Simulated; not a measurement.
Consider the substitution at a C–Al bond: `[F][AlH][CH2]S` + `FCS` → `FCSCS` + `[F][AlH2]`.

Gas-phase electronic energies from the program, PBE0-D4/def2-TZVP geometries. CBS: MP2 limit from def2 TZ/QZ plus the TZ coupled-cluster correction, frozen cores. This one scheme is used for every species. Functionals use def2-TZVPP. HSE06 is defined as in plane-wave codes. One conformer a species, not always the lowest.

| level | ΔE (kJ/mol) | difference from CCSD(T)/CBS |
| --- | --- | --- |
| revPBE-D4 | 26.5 | -7.7 |
| r2SCAN-D4 | 35.8 | 1.6 |
| ωB97X-V | 33.4 | -0.8 |
| ωB97M-V | 36.0 | 1.8 |
| HSE06 | 37.7 | 3.5 |
| MP2/def2-SVP | 30.2 | -4.0 |
| CCSD/def2-SVP | 34.8 | 0.6 |
| MP2/def2-TZVPP | 32.5 | -1.7 |
| CCSD/def2-TZVPP | 38.8 | 4.6 |
| HF/CBS(def2) | 41.7 | 7.5 |
| CCSD(T)/CBS | 34.2 | 0 |

Largest T1 diagnostic among the species: 0.012.

Leaving LDA and LC-ωPBE aside and taking each functional with its dispersion term where it has one, the values, not all of them listed here, spread over 10.8 kJ/mol, from revPBE-D4 to r2SCAN0-D4. LDA lies −6.4 kJ/mol from PBE without D4. In def2-TZVPP, CCSD(T) changes the Hartree–Fock value by −5.4 kJ/mol (the triples alone add −2.9 kJ/mol) and MP2 changes it by −8.8 kJ/mol.

CCSD(T)/CBS has its own doubt, a few kJ/mol and more with outer-core shells, so smaller differences from it don't rank the levels.

Wall times of runs on species here (4 to 10 atoms): CCSD(T)/def2-SVP single point (4 runs), 0.15 to 6.5 s each; PBE0-D4/def2-TZVPP single point (4 runs), 0.3 to 3.8 s each; B97M-V/def2-TZVPP single point (4 runs), 0.9 to 12 s each; PBE0-D4/def2-TZVP vibrational analysis (4 runs), 3 s to 2.2 min each. They ran on 2 to 4 threads of various AMD EPYC and Arm Neoverse processors. The hosts were shared with other jobs. The program was a development build.
